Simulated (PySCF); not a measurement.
Molecules (atom-mapped SMILES):
1. `[F:1][CH2:2][CH:3]1[CH2:4][CH2:5]1`
2. `[F:1][CH:2]1[CH2:3][CH2:4][CH2:5]1`
3. `[CH3:1][C:2](=[O:3])[GeH2:4][NH:5][CH:6]=[O:7]`
4. `[CH2:1]=[C:2]([O:3][CH3:4])[C:5]([CH3:6])=[O:7]`
5. `[CH3:1][CH2:2][n:3]1[cH:4][cH:5][cH:6][n:7]1`

Couplings at B3LYP/pcJ-1 (pcSseg-1 on atoms past Ar), PySCF 2.14, geometries PBE0-D3(BJ)/def2-SVP, gas phase, one conformer each, non-relativistic. The small spin–dipole term is missing from some H,H and C,H values.

Question: Order these C–H bonds by ¹J(C,H), smallest first (hydrogens on one carbon that are equivalent are averaged).
A. molecule 3, H on C1
B. molecule 2, H on C2
C. molecule 3, H on C6
D. molecule 1, H on C3
E. molecule 1, H on C2
F. molecule 5, H on C2

Answer: A (137 Hz, methyl carbon α to a carbonyl), F (142 Hz, sp3 CH2 bonded to N), E (152 Hz, sp3 CH2 bonded to F), B (158 Hz, sp3 CH bonded to F), D (167 Hz, three-membered-ring carbon), C (195 Hz, amide carbonyl carbon).

One-bond C–H couplings grow with the s character of the carbon hybrid and with electronegative substituents on the carbon.

Timing: 5 timed runs behind this (inputs of 12 to 15 atoms) took 19 to 56 s of wall time each (median 44 s), on one thread of Arm Neoverse V1 or Intel Xeon 6975P-C (where recorded). Some hosts were shared, so the times are rough.
